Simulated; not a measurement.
Valence configurations of U II (all share [Rn]). Method: scalar-relativistic Kohn-Sham, PBE, spin-polarised, spherical densities, point nucleus; open shells are filled with parallel spins first (spin-orbit coupling, left out, can overturn this in heavy ions); computed with a radial shooting solver on a logarithmic mesh with Libxc functionals. Energies are relative to 5f3 7s2; eigenvalues in eV for spin up.

| valence | E (eV) | moment (Bohr magnetons) | e(5f) | e(7p) | e(7s) |
|---|---|---|---|---|---|
| 5f3.5 7s1.5 | -0.504 | 4 | -9.227 | - | -9.587 |
| 5f4 7s1 | -0.442 | 5 | -7.315 | - | -9.121 |
| 5f3 7s2 | 0.000 | 3 | -11.341 | - | -10.045 |
| 5f3 7s1.5 7p0.5 | 1.834 | 4 | -12.016 | -6.377 | -10.675 |
| 5f5 | 2.338 | 5 | -4.284 | - | - |
| 5f3.5 7s0.5 7p1 | 3.077 | 5 | -10.517 | -6.428 | -10.523 |
| 5f2.5 7s2 7p0.5 | 3.322 | 3 | -14.296 | -6.618 | -11.147 |
| 5f3 7s1 7p1 | 3.449 | 5 | -12.631 | -6.818 | -11.213 |
| 5f2 7s2 7p1 | 7.759 | 3 | -17.337 | -7.360 | -12.190 |
| 5f1 7s2 7p2 | 20.249 | 3 | -23.629 | -8.678 | -14.141 |

NIST lists [Rn] 5f3 7s2 as the ground configuration; this level of theory puts 5f3.5 7s1.5 lower, by 0.504 eV. The energies are those of spherical high-spin densities, not of single terms.

Time and hardware: 10 timed runs behind this took 0.49 to 0.52 s of wall time each (median 0.52 s), on one thread (processor not recorded).
